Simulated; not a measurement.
Species: CH6Si3 with one electron removed (charge 1, multiplicity 2), formula CH$_{6}$Si$_{3}$.

How many basis functions does frozen-core CCSD(T)/cc-pVTZ // PBE0-D3(BJ)/def2-TZVP run with an electronic-structure code use, how many core orbitals are frozen, and how many electrons are correlated?

216 basis functions and 16 frozen orbitals, which leaves 21 correlated electrons. Core time is of the order of minutes.
